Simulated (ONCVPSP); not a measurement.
## Cutoff test, K, ONCV

* Element: potassium
* Generator: ONCVPSP 4.0.1
* Type: optimised norm-conserving Vanderbilt (ONCV)
* Functional: PBEsol
* Relativity: scalar-relativistic
* Frozen core: [Ne]
* Valence charge: 9
* Reference configuration: 3s2 3p6 4s1
* Partial waves: 3s+4s: rc 2.20 bohr, ncon 4, nbas 7, qcut 5.8 1/bohr, 2 projectors; 3p: rc 1.45 bohr, ncon 4, nbas 8, qcut 5.6 1/bohr, 2 projectors, debl 2.9 Ha; d scattering state at 0.12 Ha: rc 1.75 bohr, ncon 5, nbas 9, qcut 6.1 1/bohr, 2 projectors, debl 0.9 Ha
* Local potential: polynomial inside 1.00 bohr (lpopt 5, dvloc0 4 Ha)
* Core correction: Teter function, fcfact 5.5, rcfact 1.05

Task: For each optimised wave give the share of its norm inside rc, the residual kinetic energy above qcut (Ha) and the cutoffs (Ha) for errors of 10, 1, 0.1 and 0.01 mHa per electron.

Result:

```
         wave  norm inside rc  residual KE  10 mHa  1 mHa  0.1 mHa  0.01 mHa
           3s           0.954      2.5e-07     3.3    8.5     11.7      13.8
           4s           0.035      2.4e-07     2.1    3.9     10.5      13.5
           3p           0.574      7.6e-05     8.5   11.4     14.7      86.3
p projector 2           0.079      1.2e-04     9.0   12.2     18.2      56.0
d projector 1           0.395      3.1e-03    15.8   33.3     88.7     100.4
d projector 2           0.255      8.7e-03    18.3   30.7     59.5      92.5
```

The occupied waves need 11 Ha and 15 Ha for 1 and 0.1 mHa. The cutoffs count occupied waves only; projector 1 of the d channel, the hardest unoccupied one, needs 33 Ha at the loose tolerance.

Cost: the ONCVPSP run behind this took 6.1 s of wall time on one thread (processor not recorded).
